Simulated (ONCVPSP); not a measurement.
**Eu: ONCV pseudisation with Wu-Cohen, scalar-relativistic reference atom.**

Input for ONCVPSP 4.0.1:

```
# ATOM AND REFERENCE CONFIGURATION
# atsym  z   nc   nv     iexc    psfile
  Eu 63.00    9    5  -118130      upf
#
#   n    l    f
    1    0    2.00
    2    0    2.00
    2    1    6.00
    3    0    2.00
    3    1    6.00
    3    2   10.00
    4    0    2.00
    4    1    6.00
    4    2   10.00
    4    3    7.00
    5    0    2.00
    5    1    6.00
    5    2    0.50
    6    0    1.50
#
# PSEUDOPOTENTIAL AND OPTIMIZATION
# lmax
    3
#
#   l,   rc,      ep,       ncon, nbas, qcut
    0    2.65    0.00    3    8    5.80
    1    2.00    0.00    4    7    5.80
    2    2.60    0.00    4    8    4.10
    3    1.50    0.00    5   10   13.80
#
# LOCAL POTENTIAL
# lloc, lpopt,  rc(5),   dvloc0
    4    5    1.30    3.00
#
# VANDERBILT-KLEINMAN-BYLANDER PROJECTORs
# l, nproj, debl
    0    2    3.80
    1    2    2.20
    2    2    1.20
    3    2    2.60
#
# MODEL CORE CHARGE
# icmod, fcfact, rcfact
    3    4.00    1.05
#
# LOG DERIVATIVE ANALYSIS
# epsh1, epsh2, depsh
   -3.00    5.00    0.02
#
# OUTPUT GRID
# rlmax, drl
    6.00    0.01
#
# TEST CONFIGURATIONS
# ncnf
    4
# nvcnf
#   n    l    f
    5
    4    3    7.00
    5    0    2.00
    5    1    6.00
    5    2    0.00
    6    0    2.00
#
    5
    4    3    7.00
    5    0    2.00
    5    1    6.00
    5    2    0.00
    6    0    1.00
#
    5
    4    3    7.00
    5    0    2.00
    5    1    6.00
    5    2    0.00
    6    0    0.00
#
    6
    4    3    7.00
    5    0    2.00
    5    1    6.00
    5    2    0.00
    6    0    1.00
    6    1    1.00
#
```

Command:

```bash
oncvpsp.x < Eu.dat > Eu.out
```

Output (shortened: citation, most of the input echo, consistency checks and plot data are left out):

```
ONCVPSP  (Optimized Norm-Conservinng Vanderbilt PSeudopotential)
scalar-relativistic version 4.0.1

LXC   Exchange
LXC     Wu & Cohen (GGA)
LXC   Correlation
LXC     Perdew, Burke & Ernzerhof (GGA)
LXC     [1] J. P. Perdew, K. Burke, and M. Ernzerhof,  Phys. Rev. Lett. 77, 3865 (1996)

sratom123: lschfb convergence ERROR n,l,iter=   4   3   4
```

The run stopped because the all-electron bound-state solver failed for one shell.

The run took about 0.06 s on one core of a shared server CPU.
